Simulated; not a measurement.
Reactions of C2H5BF2 (`FCBCF`).

Program: an electronic-structure code. Geometries: PBE0-D4/def2-TZVP. ΔE: electronic, gas phase. CCSD(T)/CBS adds triple-zeta CCSD(T) − MP2 to the extrapolated MP2 energy (def2 sets, frozen cores). This one scheme is used for every species. Triplets are unrestricted, without spin–orbit coupling. Elements past krypton have def2 core potentials. For Ge, Sn outer-core shells are correlated without core-valence functions, which leaves a few kJ/mol of doubt a bond. Scalar relativity is left out up to krypton. Each species was taken in one conformer, which may not be the lowest.

Task: Order these by ΔE at CCSD(T)/CBS, lowest first. (Estimate.)
A. `FCBCF` → `FBCF` + `[CH2]` (triplet)
B. `FCBCF` + HCl → `FCBCl` + `CF`
C. `FCBCF` + NH₃ → `NBCF` + `CF`
D. `FCBCF` + H–F → `FBCF` + `CF`
E. `FCBCF` + `C[CH](Cl)[SnH3]` → `FC[BH][SnH3]` + `CC(Cl)CF`
F. `FCBCF` + `[F][GeH2][AlH2]` → `FC[BH][GeH2][AlH2]` + `FCF`
G. `FCBCF` + `B/N=C\OCC` → `BN=CBCF` + `CCOCF`
H. `FCBCF` + `CCCl` → `FCBCl` + `CCCF`

Result: C (-144.7 kJ/mol), D (-133.4 kJ/mol), H (-123.3 kJ/mol), B (-90.8 kJ/mol), E (-3.3 kJ/mol), G (+6.5 kJ/mol), F (+93.6 kJ/mol), A (+244.4 kJ/mol).

Largest T1 diagnostic: 0.015, for `BN=CBCF`.

Wall times of runs on species here (2 to 14 atoms): PBE0-D4/def2-TZVP relaxation (20 runs), 0.65 s to 2.2 min each; PBE0-D4/def2-TZVP vibrational analysis (15 runs), 1.2 s to 3.9 min each. They ran on 2 to 4 threads of various AMD EPYC, Arm Neoverse and Intel Xeon processors (where recorded). Some hosts were shared with other jobs. The program was a development build.
